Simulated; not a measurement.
Harmonic frequencies (cm⁻¹) at PBE0-D4/def2-TZVP from the program: 165, 165, 165, 169, 169, 654, 654, 654, 678.

Q: Which molecule is it?
A. `[NH2][Hf]([F])([F])[Cl]`
B. `[F][Hf]([F])([F])[F]`
C. `C#[C][Hf]([OH])([F])[F]`
D. `[OH][Hf]([OH])([F])[F]`

A: B.

Wall times of runs on species here: PBE0-D4/def2-TZVP vibrational analysis (4 runs), 38 s to 1.8 min each. They ran on 4 threads of Arm Neoverse V1 or Arm Neoverse V2. Shared hosts; development build.
